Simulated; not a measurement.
Reactions of C2H8O2Si (`CC[SiH](O)O`).

Program: an electronic-structure code. Geometries: PBE0-D4/def2-TZVP. ΔE: electronic, gas phase. CCSD(T)/CBS adds triple-zeta CCSD(T) − MP2 to the extrapolated MP2 energy (def2 sets, frozen cores). This one scheme is used for every species. def2 core potentials past Kr. For Nb outer-core shells are correlated without core-valence functions, which leaves a few kJ/mol of doubt a bond. Each species was taken in one conformer, which may not be the lowest.

Q: Order these by ΔE at CCSD(T)/CBS, lowest first. (Best estimate.)
A. `CC[SiH](O)O` + `[F][Nb]([F])([F])([F])[F]` → `CC[SiH](O)F` + `[OH][Nb]([F])([F])([F])[F]`
B. `CC[SiH](O)O` + dimethylamine → `CCN(C)C` + `O[SiH2]O`
C. `CC[SiH](O)O` + `N[SiH](F)F` → `O[SiH](O)N[SiH](F)F` + ethane
D. `CC[SiH](O)O` + `O[SiH2]F` → `O[SiH](O)C[SiH](O)F` + CH₄
E. `CC[SiH](O)O` + `C=CC(=O)O` → `C=CC(=O)OCC` + `O[SiH2]O`
F. `CC[SiH](O)O` + CH₄ → `C[SiH](O)O` + ethane
G. `CC[SiH](O)O` + H–F → `O[SiH](O)F` + ethane
H. `CC[SiH](O)O` + NH₃ → `N[SiH](O)O` + ethane

A: G (-163.5 kJ/mol), D (-99.6 kJ/mol), C (-82.5 kJ/mol), H (-71.7 kJ/mol), A (-15.7 kJ/mol), F (-3.2 kJ/mol), B (+50.7 kJ/mol), E (+68.4 kJ/mol).

Largest T1 diagnostic: 0.020, for `[F][Nb]([F])([F])([F])[F]`.

Wall-clock times of runs on species here: PBE0-D4/def2-TZVP vibrational analysis (17 runs), 1.2 s to 3.3 min each. They ran on 2 to 4 threads of various AMD EPYC and Arm Neoverse processors (where recorded), plus one NVIDIA H100 GPU for one of the runs. Some shared hosts and GPUs; development build.
